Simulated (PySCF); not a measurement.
Identify the unknown among the candidates.

All candidates are C3H9NO3Si2.

| technique | computed result |
| --- | --- |
| 1H NMR | chemical shifts (computed TMS as zero) by class: 5.27 (2 H), 2.71 (3 H), 2.17 (2 H), 1.57 (1 H), -0.03 (1 H) ppm [GIAO PBE0/pcSseg-1] |
| 13C NMR | chemical shifts (computed TMS as zero) by class: 95.5 (1 C), 88.1 (1 C), 27.7 (1 C) ppm [GIAO PBE0/pcSseg-1] |
| Dipole | 1.67 D [PBE0/pcSseg-1] |
| Rotational structure | rotational constants A, B, C: 1.990, 0.594, 0.527 GHz [GFN2-xTB] |
| NMR, other nuclei | isotropic shieldings of nuclei other than C and H, by class: 250 (1 N), 262 (1 O), 278 (2 O), 384 (1 Si), 430 (1 Si) ppm [GIAO PBE0/pcSseg-1] |

Electronic properties: PySCF, gas phase, density fitting. Levels stand in brackets. Isolated species at its GFN2-xTB geometry (one conformer only). NMR values are class means; diastereotopic atoms form classes of their own.

Question: Which candidate is it?
A. `C=CO[Si@](O)([SiH3])C(N)=O`
B. `C#C[Si](O)(O)O[SiH2]NC`
C. `C/C(C=O)=N/[Si@H](O)O[SiH3]`

Answer: B. It is `C#C[Si](O)(O)O[SiH2]NC`. Numbering: `[CH:1]#[C:2][Si:3]([OH:4])([OH:5])[O:6][SiH2:7][NH:8][CH3:9]`. Its formula, C3H9NO3Si2, gives 2 degrees of unsaturation: 0 rings and 2 π bonds in the structure found. 3 carbons fall into 3 classes; from least to most shielded: terminal alkyne carbon [C1] (95.5 ppm), alkyne carbon [C2] (88.1 ppm), N-methyl carbon [C9] (27.7 ppm). Hydrogen classes from least to most shielded: 2 H on an oxygen-bound silicon, Si7 (5.27 ppm), 3 H on an N-methyl carbon, C9 (2.71 ppm), 2 H on 2 silanol oxygens, O4/O5 (2.17 ppm), 1 H on a terminal alkyne carbon, C1 (1.57 ppm), 1 H on a silicon-bound nitrogen, N8 (-0.03 ppm). The other shieldings belong to: 250 ppm, silicon-bound nitrogen [N8]; 262 ppm, siloxane oxygen [O6]; 278 ppm, silanol oxygen [O4/O5]; 384 ppm, oxygen-bound silicon [Si7]; 430 ppm, oxygen-bound silicon [Si3]. The optimised geometry has point group C1 and is an asymmetric top.

The others, at the same levels:
- `C/C(C=O)=N/[Si@H](O)O[SiH3]` fails: its computed 13C shifts are 188.8 (1 C), 175.3 (1 C), 30.5 (1 C) ppm, 1H shifts are 9.26 (1 H), 5.24 (3 H), 4.90 (1 H), 2.69 (3 H), 2.01 (1 H) ppm and rotational constant A is 2.295 GHz (against 1.990 GHz).
- `C=CO[Si@](O)([SiH3])C(N)=O` fails: its computed 13C shifts are 185.2 (1 C), 151.8 (1 C), 101.3 (1 C) ppm, 1H shifts are 6.81 (1 H), 6.05 (1 H), 5.13 (1 H), 4.93 (1 H), 4.64 (1 H), 3.35 (3 H), 2.11 (1 H) ppm and rotational constant A is 1.255 GHz (against 1.990 GHz).

Each candidate is one conformer, not necessarily the lowest. Dipoles, sizes and rotational constants follow the conformer. The torsions of the flexible species, by atom-mapped SMILES:
- `[CH3:1]/[C:2]([CH:3]=[O:4])=[N:5]/[Si@H:6]([OH:7])[O:8][SiH3:9]`: C1–C2–C3–O4 -171°, C2–N5–Si6–O7 -74°, N5–Si6–O8–Si9 110°, H–O7–Si6–N5 74°

The conformers of `C#C[Si](O)(O)O[SiH2]NC` and `C=CO[Si@](O)([SiH3])C(N)=O` aren't listed.

Run times: 3 timed runs behind this (PBE0/pcSseg-1 NMR shielding; inputs of 18 atoms) took 44 to 84 s of wall time each, on one thread of Arm Neoverse N1 or Arm Neoverse V1. The hosts were shared with other jobs.
